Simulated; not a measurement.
The numbers below are computed, except where a source is named.
All-electron atom: Rh I in [Kr] 4d8 5s1. Level of theory: Dirac Kohn-Sham, SOGGA, spin-unpolarised, spherical densities, point nucleus; open shells fill j = l - 1/2 first (a radial shooting solver on a logarithmic mesh with Libxc functionals).

Normalised radial functions P(r) = r R(r) (large component), r in bohr:

```
   r/bohr * 4p3/2, o 4d3/2 (the largest magnitude, 1.09, reaches the edge; | marks zero, & curves that meet)
 0.003112                             &
 0.004833                             &
 0.007503                             o*
  0.01156                             o*
  0.01795                             o *
  0.02786                             o   *
  0.04327                             |o     *
  0.06718                             | o      *
   0.1035                             |    o *
   0.1607                           * |       o
   0.2495                *            |         o
   0.3874                    *        |    o
   0.6015                     o       |            *
   0.9265          o                  |                          *
    1.439          o                  |                 *
    2.234                 o           |    *
    3.468                        o    |*
    5.385                            o*
    8.295                             &
```

4p3/2: eigenvalue -48.985 eV, 2 radial nodes at r = 0.149, 0.477 bohr, <r> = 1.09 bohr, 90 % of the charge inside 1.62 bohr. 4d3/2: eigenvalue -6.058 eV, 1 radial node at r = 0.462 bohr, <r> = 1.58 bohr, 90 % of the charge inside 2.59 bohr.

The run behind this needed 0.19 s (wall time) on one thread (processor not recorded).
